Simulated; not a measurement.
Reactions of C$_{2}$H$_{3}$AlFN, SMILES `C#[C][Al]([NH2])[F]`.

Isolated molecules relaxed with PBE0-D4/def2-TZVP; ΔE leaves out vibrations. CCSD(T)/CBS adds triple-zeta CCSD(T) − MP2 to the extrapolated MP2 energy (def2 sets, frozen cores). This one scheme is used for every species. Elements past krypton have def2 core potentials. For Br, Ge, Hf, Se outer-core shells are correlated without core-valence functions, which leaves a few kJ/mol of doubt a bond. Scalar relativity is left out up to krypton. One conformer a species, not always the lowest.

```tsv
reaction	MP2/CBS(def2) (eV)	CCSD(T)/CBS(def2) (eV)
`C#[C][Al]([NH2])[F]` + HBr → `[NH2][Al]([F])[Br]` + `C#C`	-1.05	-1.01
`C#[C][Al]([NH2])[F]` + `[F][Hf]([Cl])([Cl])[Cl]` → `[NH2][Al]([F])[Cl]` + `C#[C][Hf]([F])([Cl])[Cl]`	0.31	0.31
`C#[C][Al]([NH2])[F]` + `CS[SiH2][GeH3]` → `C[S][Al]([NH2])[F]` + `C#C[SiH2][GeH3]`	-0.18	-0.17
`C#[C][Al]([NH2])[F]` + `OC[SeH]` → `[NH2][Al]([OH])[F]` + `C#CC[SeH]`	-1.43	-1.32
`C#[C][Al]([NH2])[F]` + `O[SiH3]` → `[NH2][Al]([F])[O][SiH3]` + `C#C`	-0.99	-0.98
```

Largest T1 diagnostic: 0.015, for `C#[C][Hf]([F])([Cl])[Cl]`.

Wall-clock times of runs on species here (2 to 12 atoms): PBE0-D4/def2-TZVP relaxation (15 runs), 2.4 to 73 s each; PBE0-D4/def2-TZVP vibrational analysis (14 runs), 3.5 s to 3.9 min each. They ran on 2 to 4 threads of various AMD EPYC, Arm Neoverse and Intel Xeon processors (where recorded). Some hosts were shared with other jobs. The program was a development build.
